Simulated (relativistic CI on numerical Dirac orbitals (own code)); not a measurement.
**Pu22+: q coefficients**

Method of calculation: Dirac-Coulomb-Breit CI, KLI orbitals optimised for each configuration, derivatives by finite differences, unscaled Slater integrals, QED left out (own radial code, finite nucleus).

CI space (outside the closed core [Kr] 4d10 4f14 5s2): 5p⁶5d⁴, 5p⁶5d³5f, 5p⁵5d⁵, 5p⁶5d²5f², 5p⁶5d²6s². Levels of other configurations are missing.

With x = (α/α₀)² − 1 an excitation energy changes as ω = ω₀ + qx; K = 2q/ω₀ is the relative enhancement. Terms are leading LS components, so labels can repeat.

Lowest level 5p⁶5d⁴ ³P0.

```
     Level  ω₀ (cm⁻¹)  q (cm⁻¹)     K
5p⁶5d⁴ ⁵D1      77891     95500  2.45
5p⁶5d⁴ ³F4     105117     95180  1.81
5p⁶5d⁴ ⁵D2     105297    104600  1.99
5p⁶5d⁴ ³F3     113147    101600   1.8
5p⁶5d⁴ ⁵D0     173889    188700  2.17
5p⁶5d⁴ ⁵D2     177739    180800  2.03
5p⁶5d⁴ ³H4     181922    191000   2.1
5p⁶5d⁴ ⁵D3     184391    189000  2.05
5p⁶5d⁴ ³H5     195609    188600  1.93
5p⁶5d⁴ ³P1     199849    192600  1.93
5p⁶5d⁴ ¹I6     203553    189200  1.86
5p⁶5d⁴ ³F3     209676    186500  1.78
5p⁶5d⁴ ³G4     211352    190600   1.8
5p⁶5d⁴ ³D2     212399    190800   1.8
5p⁶5d⁴ ³F2     234504    191500  1.63
5p⁶5d⁴ ³F4     244695    198000  1.62
5p⁶5d⁴ ³P2     265883    198400  1.49
5p⁶5d⁴ ⁵D4     280417    276300  1.97
5p⁶5d⁴ ³F3     281108    281200     2
5p⁶5d⁴ ³P0     288391    220600  1.53
5p⁶5d⁴ ³D1     290057    280700  1.94
5p⁶5d⁴ ³G5     294818    285300  1.94
5p⁶5d⁴ ³H6     298346    284300  1.91
```

At this charge energies of transitions that change n are usually good to better than 1 %, and those within a shell (Δn = 0) to a few per cent. Terms inside the open d or f shell come out too wide with unscaled integrals, by 10 to 20 % near the neutral atom and by less at high charge.
